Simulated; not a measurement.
A set of 12 reactions (group exchange), with CCSD(T)/CBS values in kJ/mol:

```
                                                                                    reaction     ΔE
                                 `C[SiH2]C=C(F)F` + `FC(F)Cl` → `C[SiH2]C(F)F` + `FC(F)=CCl`   68.7
`N=C(O)[SiH2][SiH3]` + `[Cl][GeH]([Cl])[Cl]` → `[SiH3][Ge]([Cl])([Cl])[Cl]` + `N=C(O)[SiH3]`  -25.9
             `[CH3][Ge]([F])([F])[C]#N` + `CSC(C)C` → `C[S][Ge]([CH3])([F])[F]` + `CC(C)C#N`  -74.4
                                                 `B/C=C(/O)F` + CH₃NH₂ → `B/C=C(\O)CN` + H–F  -26.3
                           `[CH3][Al]([OH])[SiH3]` + `C=C` → `C=[CH][Al]([CH3])[SiH3]` + H₂O  133.0
                     `Cl[Si](Cl)(Cl)Br` + `C=Cc1ccccc1` → `C=C[Si](Cl)(Cl)Cl` + `Brc1ccccc1`  108.5
                                  `COCN=C=N` + `[BH2][AlH2]` → `[BH2][AlH][CH2]OC` + `N=C=N`  -19.7
                                `C[O][Al]([CH3])[OH]` + CH₄ → `[CH3][Al]([CH3])[OH]` + CH₃OH  142.6
                                      `OC[SiH]1C[SiH2]1` + `BO` → `OB[SiH]1C[SiH2]1` + CH₃OH  -37.0
                       `C[SiH2]OC(F)F` + `C=[N][SnH3]` → `C=[N][SnH2][CH3]` + `FC(F)O[SiH3]`   12.2
                                     `[GeH3][O][GeH3]` + `BC` → `C[BH][GeH3]` + `[OH][GeH3]`   35.2
                                                 `C=CCCS` + `CC(C)C` → `CC(C)(C)CS` + `C=CC`  -12.7
```

Calculated with an electronic-structure code (gas phase, PBE0-D4/def2-TZVP geometries, no zero-point term in ΔE). CBS: MP2 limit from def2 TZ/QZ plus the TZ coupled-cluster correction, frozen cores. This one scheme is used for every species. Double bonds are as drawn, so ΔE can hold a change between cis and trans. DFT in def2-TZVPP. B3LYP here is the variant with VWN-RPA as its local correlation; programs differ in this. def2 core potentials past Kr. For Br, Ge, Sn outer-core shells are correlated without core-valence functions, which leaves a few kJ/mol of doubt a bond. Scalar relativity is left out up to krypton. Each species was taken in one conformer, which may not be the lowest. Close contacts that the SMILES don't draw, and that count in the energies: H···Si 1.64 Å in `OC[SiH]1C[SiH2]1`.

**Question.** Give the mean, mean absolute and largest difference (level minus CCSD(T)/CBS, kJ/mol) for: PBE-D4, r2SCAN-D4, B3LYP-D4, B2PLYP, PBE, r2SCAN, HF/def2-TZVPP, SCS-MP2/def2-TZVPP, CCSD/def2-TZVPP, HF/def2-QZVPP, MP2/def2-QZVPP, SCS-MP2/def2-QZVPP, HF/CBS(def2), MP2/CBS(def2). (Best estimate.)

**Answer.** The calculation gave: 
```csv
level,mean,mean absolute,largest
PBE-D4,-2.7,8.2,-25.3
r2SCAN-D4,1.4,7.3,22.3
B3LYP-D4,2.0,5.3,16.9
B2PLYP,3.4,5.0,17.6
PBE,-1.9,9.2,23.7
r2SCAN,1.6,7.8,24.5
HF/def2-TZVPP,10.6,14.8,45.1
SCS-MP2/def2-TZVPP,3.4,5.3,14.8
CCSD/def2-TZVPP,2.7,3.9,9.6
HF/def2-QZVPP,10.9,15.0,45.0
MP2/def2-QZVPP,0.7,3.1,7.5
SCS-MP2/def2-QZVPP,2.6,4.3,13.5
HF/CBS(def2),11.0,15.1,45.0
MP2/CBS(def2),-0.1,3.0,-7.5
```

The largest T1 diagnostic in the set is 0.017, for `N=C=N` (customary mark 0.02).

CCSD(T)/CBS is a level of theory with its own doubt, and the functionals carry their triple-zeta basis error, so these figures describe this set and don't rank the functionals.

Wall-clock times of runs on species here (2 to 18 atoms): PBE-D4/def2-TZVPP single point (47 runs), 0.2 to 13 s each on 2 to 4 threads, plus one NVIDIA H100 GPU for 4 of the runs; B3LYP-D4/def2-TZVPP single point (47 runs), 0.25 to 19 s each on 2 to 4 threads, plus one NVIDIA H100 GPU for 4 of the runs; r2SCAN-D4/def2-TZVPP single point (47 runs), 0.45 to 20 s each on 2 to 4 threads, plus one NVIDIA H100 GPU for 4 of the runs; MP2/def2-QZVPP single point (37 runs), 4.9 to 68 s each on 2 to 4 threads, plus one NVIDIA H100 GPU for 4 of the runs; PBE0-D4/def2-TZVP relaxation (47 runs), 0.76 s to 2.1 min each on 2 to 4 threads, plus one NVIDIA H100 GPU for 4 of the runs; PBE0-D4/def2-TZVP vibrational analysis (36 runs), 0.8 s to 5.3 min each on 2 to 4 threads, plus one NVIDIA H100 GPU for 3 of the runs. They ran on various AMD EPYC, Arm Neoverse and Intel Xeon processors (where recorded). Some hosts and some GPUs were shared, so the times are rough. The program was a development build.
